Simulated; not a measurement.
methylenecyclopropane (C4H6), singlet, geometry from GFN2-xTB. Base run: PBE0/STO-3G.

The program was given this input:
Input:
```yaml
crystal:
  periodic: [false, false, false]
  atoms:
    - {symbol: C, position_ang: [-0.00129317, -0.00275161, 0.32081465]}
    - {symbol: C, position_ang: [0.00476049, -0.75084329, -0.93743343]}
    - {symbol: C, position_ang: [0.00274446, 0.76681235, -0.92442470]}
    - {symbol: C, position_ang: [-0.00656195, -0.01396254, 1.62791476]}
    - {symbol: H, position_ang: [-0.89706014, -1.26329903, -1.24208508]}
    - {symbol: H, position_ang: [0.91033734, -1.26096073, -1.23477960]}
    - {symbol: H, position_ang: [0.90695617, 1.28435584, -1.21296218]}
    - {symbol: H, position_ang: [-0.90044131, 1.28201754, -1.22026766]}
    - {symbol: H, position_ang: [-0.00762667, -0.93636207, 2.18656861]}
    - {symbol: H, position_ang: [-0.01006437, 0.89871900, 2.20229818]}
basis:
  gaussian:
    orbitals: STO-3G
hamiltonian:
  xc: pbe0
```

Each row names what was changed in the base input (with any setting that the change needs).

```csv
change,ΔE vs base (µEh)
base,0.0
"point_charge = charge:-1.0 position_ang:4.6302, 2.561, 1.1267",163
lower_state_search = full,0.0
lower_state_search = light,0.0
nuclear_model = gaussian,8.6
lower_state_search = off,0.0
fitting.mean_field = def2-universal-JKFIT,-1066
"point_charge = charge:1.0 position_ang:-5.1107, -1.2974, -1.2914",-244
"point_charge = charge:0.5 position_ang:-1.9975, -4.7782, 1.5495",-467
"final_grid = 10, 20, 41",-0.1
"final_grid = 14, 28, 59",0.1
```
